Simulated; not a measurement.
A run for the program: U-CCSD(T)/def2-SVP on H5InO (SMILES O.[InH3]), a point of a bond scan (R = 1.302 Å). Elements past Kr take the def2 small-core potentials; no spin–orbit coupling. The run froze 10 orbitals, filled d shells among them.

Input:
```yaml
crystal:
  periodic: [false, false, false]
  atoms:
    - {symbol: In, position_ang: [-0.36095221, 0.17309919, -0.05440383]}
    - {symbol: H, position_ang: [-0.82083159, 0.51181412, 1.57891590]}
    - {symbol: H, position_ang: [0.36856977, 1.41742178, -1.02914216]}
    - {symbol: H, position_ang: [-0.94566902, -1.26456799, -0.84299448]}
    - {symbol: O, position_ang: [1.83588546, -0.87356374, 0.37552369]}
    - {symbol: H, position_ang: [2.78437387, -0.21500647, -0.22688866]}
    - {symbol: H, position_ang: [1.85903622, -1.77227471, 0.02552668]}
basis:
  gaussian:
    orbitals: def2-SVP
correlation: {method: ccsd_t, electrons: outside_noble_gas}
scf: {omitted_lower_state_checks: [cluster_reference]}
magnetization: {spin_polarized: true, initial_magnetization: 0}
```

The head of its log:

```
WARN dft: RAYON_NUM_THREADS=1 ignored (pool sized by the plan → 1); use --threads N
Functional definition: HF
these checks for a lower state are left out or cut short: cluster_reference
integrals: 0.07 GiB planned
728 factors; integrals over basis functions are off by at most 8.0e-4 eV
mean field: 0.17 GiB planned
mean field evaluation 1: about -7258.5070 eV, gradient 2.0e1 eV
mean field evaluation 2: about -7258.5163 eV, gradient 2.0e1 eV
mean field evaluation 4: about -7260.4648 eV, gradient 1.6e0 eV
mean field evaluation 8: about -7260.4942 eV, gradient 2.0e-4 eV
mean field -7260.49419770 eV, -266.8182404258 hartree, gradient 2.6e-6 eV, S^2 0.000000; 0 other end points of the search recorded, 0 dependent functions left out
10 core orbitals not correlated, not the lowest: weight in the atoms' cores, before any rotation towards them, 0.992 or more for the frozen orbitals, at most 0.003 for the correlated occupied ones
reference -7260.49419770 eV, -266.8182404258 hartree; 7, 7 occupied and 48, 48 virtual orbitals, 728 factors
```

Problem. Predict the final total energy.

Solution. -267.1439 hartree (reference determinant -266.8182, T1 diagnostic 0.012).
